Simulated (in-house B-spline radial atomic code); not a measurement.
Removal energies of one electron outside the [Kr] 4d10 4f14 core along the 61-electron series, with the parts due to correlation (partial-wave tail included) and to Breit and QED terms, both contained in the total; recoil is left out. Computed with an all-electron radial atomic-structure program (B-spline basis): frozen-core Dirac-Hartree-Fock with a screened correlation potential.

For ions that NIST doesn't list, the configuration is carried over from the isoelectronic series.

```tsv
ion	Z	removal energy of 5s1/2 (eV)	correlation part of 5s1/2 (eV)	Breit and QED part of 5s1/2 (eV)	removal energy of 5p1/2 (eV)	correlation part of 5p1/2 (eV)	Breit and QED part of 5p1/2 (eV)
No41+	102	1741.78	3.4204	-3.5222	1651.36	3.4652	-3.2882
Lr42+	103	1816.13	3.4446	-3.7215	1723.41	3.4977	-3.4914
Rf43+	104	1892.31	3.4687	-3.9297	1797.27	3.5306	-3.7052
Db44+	105	?	?	?	?	?	?
Sg45+	106	?	?	?	?	?	?
Bh46+	107	2132.1	3.5427	-4.6068	2030.02	3.6326	-4.4115
Hs47+	108	2215.91	3.5678	-4.8509	2111.46	3.6673	-4.6707
Mt48+	109	2301.65	3.5929	-5.1029	2194.9	3.7024	-4.9424
Ds49+	110	?	?	?	?	?	?
Rg50+	111	2479.38	3.6437	-5.6373	2367.98	3.7749	-5.5266
Cn51+	112	2571.41	3.6691	-5.919	2457.73	3.8114	-5.8401
```

(1) Fill in the row of Db44+.

(2) Fill in the row of Sg45+.

(3) Fill in the row of Ds49+.

## Answers

(1) removal energy of 5s1/2 (eV): 1970.34; correlation part of 5s1/2 (eV): 3.4931; Breit and QED part of 5s1/2 (eV): -4.1465; removal energy of 5p1/2 (eV): 1872.96; correlation part of 5p1/2 (eV): 3.5639; Breit and QED part of 5p1/2 (eV): -3.9292.

(2) removal energy of 5s1/2 (eV): 2050.26; correlation part of 5s1/2 (eV): 3.5178; Breit and QED part of 5s1/2 (eV): -4.3721; removal energy of 5p1/2 (eV): 1950.53; correlation part of 5p1/2 (eV): 3.5977; Breit and QED part of 5p1/2 (eV): -4.1646.

(3) removal energy of 5s1/2 (eV): 2389.45; correlation part of 5s1/2 (eV): 3.6182; Breit and QED part of 5s1/2 (eV): -5.3647; removal energy of 5p1/2 (eV): 2280.39; correlation part of 5p1/2 (eV): 3.7382; Breit and QED part of 5p1/2 (eV): -5.2275.

Cost: 11 timed runs behind this needed 2 to 4.8 min of wall time each (median 3.7 min), on one thread (processor not recorded).
